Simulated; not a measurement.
A made-up structure of CHBSSe, singlet:

```xyz
5
angstrom
Se -0.3358 0.5274 -1.4122
C -0.5570 -0.2508 0.1929
B 0.8033 0.2757 -0.0847
S -1.8364 -1.0259 1.0846
H 1.9259 0.4735 0.2194
```

It is relaxed with PBE-D4/def2-SVP and then PBE0-D4/def2-TZVP. Atoms count as bonded within 1.22 times the sum of their covalent radii (H–H: 0.88 Å). The end point is not checked to be a true minimum.

(1) Does its bonding change? (Judge from chemistry; the calculation decides.)

## Answers

(1) Computed: No: no bond forms or breaks.

Where it ends: The first stage lowers the energy by 0.96 eV in 7 steps. It ends as CHBSSe ([S][C]1[BH][Se]1):
```
5
angstrom
Se -0.3571 0.5869 -1.5605
C -0.5589 -0.2941 0.2892
B 0.7667 0.2608 -0.0755
S -1.7330 -0.9909 1.0750
H 1.8823 0.4373 0.2718
```

Labels in which every atom is bracketed show which atoms are joined, not bond orders.

For scale, one of the runs: PBE0-D4/def2-TZVP relaxation, 153 basis functions, launched by `dft run in.yaml --threads 2 --pin off --events-out ev --progress --plain --max-ram 4352MiB`. The run took about 38 s on 2 CPU threads of an Arm Neoverse V1 (shared host).
